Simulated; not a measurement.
Charge is removed step by step from the 5d (averaged over the sub-levels emptied) level of Po, starting from [Hg] 6p4. All-electron calculation, Dirac Kohn-Sham, BLYP, spin-unpolarised, spherical densities, finite nucleus; open shells are shared between the two j in proportion to 2j + 1; Fermi nuclear charge, rms radius 5.5628 fm. Program: a radial shooting solver on a logarithmic mesh with Libxc functionals.

removed (e),E - E(0) (eV),eigenvalue (eV),E minus straight line (eV)
0,0.000,-32.802,0.000
0.1,3.342,-34.044,-0.587
0.2,6.810,-35.308,-1.049
0.3,10.404,-36.592,-1.384
0.4,14.129,-37.896,-1.589
0.5,17.984,-39.219,-1.663
0.6,21.973,-40.560,-1.603
0.7,26.097,-41.918,-1.409
0.8,30.357,-43.292,-1.078
0.9,34.756,-44.682,-0.609
1,39.294,-46.087,0.000

Removing the whole electron costs 39.294 eV by Delta-SCF, against 32.802 eV from minus the eigenvalue at the starting occupation. Slater's transition state (half an electron removed) gives 39.219 eV. Integrating minus the eigenvalue over the occupation (Janak's theorem) gives 39.294 eV. The mean slope of the eigenvalue, de/dn, is 13.3 eV per electron.

Time and hardware: 11 timed runs behind this needed 0.14 to 0.21 s of wall time each (median 0.16 s), on one thread (processor not recorded).
